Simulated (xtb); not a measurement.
bismuth atom (Bi), quartet (GFN-xTB shapes and energies of metal compounds can be far from the true ones).

Here is a job for xtb.
```
$ xtb mol.xyz --gfn 2 --uhf 3 --gbsa chcl3 --json

# file mol.xyz
1

Bi     0.00000000     0.00000000     0.00000000
```

Problem. Predict the total energy from GFN2-xTB with GBSA(chcl3) (xtb).

Solution. -2.262751 Ha
